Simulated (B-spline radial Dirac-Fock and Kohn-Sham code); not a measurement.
## The M4-N45N45 Auger spectrum of Sg

System: the Sg atom, [Rn] 5f14 6d4 7s2 (predicted ground configuration).

The run's input, task.json:

```json
{"items": [{
  "Z": 106,
  "q": 0,
  "cfg": [[1, 0, 2], [2, 0, 2], [2, 1, 6], [3, 0, 2], [3, 1, 6], [3, 2, 10], [4, 0, 2], [4, 1, 6], [4, 2, 10], [4, 3, 14], [5, 0, 2], [5, 1, 6], [5, 2, 10], [5, 3, 14], [6, 0, 2], [6, 1, 6], [6, 2, 4], [7, 0, 2]],
  "A": 269,
  "rrms": 5.9666,
  "do": ["binding", "quiet", "double"]
}]}
```

Run with: `python xray_run.py task.json out`

Model: Dirac-Fock energy differences between relaxed states, corrected for Breit and QED terms. Program: a radial finite-basis atomic code. The two-hole levels come from diagonalising the Coulomb interaction among the jj configurations; intensities are independent-particle Coulomb rates. Kinetic energies are from the vacuum level. No correlation. Open outer shells are spectators and are not coupled to the holes.

| kinetic energy (eV) | J | leading jj holes (weight) | leading LS term (weight) | intensity (%) |
| --- | --- | --- | --- | --- |
| 2897.7 | 0 | N4N4 (1.00) | ³P0 (0.55) | 8.5 |
| 2912.2 | 2 | N4N4 (1.00) | ³F2 (0.64) | 25.9 |
| 2997.0 | 4 | N4N5 (1.00) | ¹G4 (0.83) | 28.5 |
| 2997.9 | 1 | N4N5 (1.00) | ³P1 (1.00) | 8.9 |
| 3000.4 | 2 | N4N5 (1.00) | ³P2 (0.51) | 13.3 |
| 3006.2 | 3 | N4N5 (1.00) | ³F3 (1.00) | 14.3 |
| 3078.1 | 0 | N5N5 (1.00) | ¹S0 (0.55) | 0.1 |
| 3090.4 | 2 | N5N5 (1.00) | ¹D2 (0.48) | 0.4 |
| 3095.5 | 4 | N5N5 (1.00) | ³F4 (0.83) | 0.2 |

The strongest line, by its leading LS label ¹G4, lies at 2997.0 eV. The mean weight of the leading component is 1.00 in jj and 0.71 in LS coupling, so jj labels describe these levels better.

Values without a named source are computed, but for edge energies of neutral atoms, which are taken from tables.
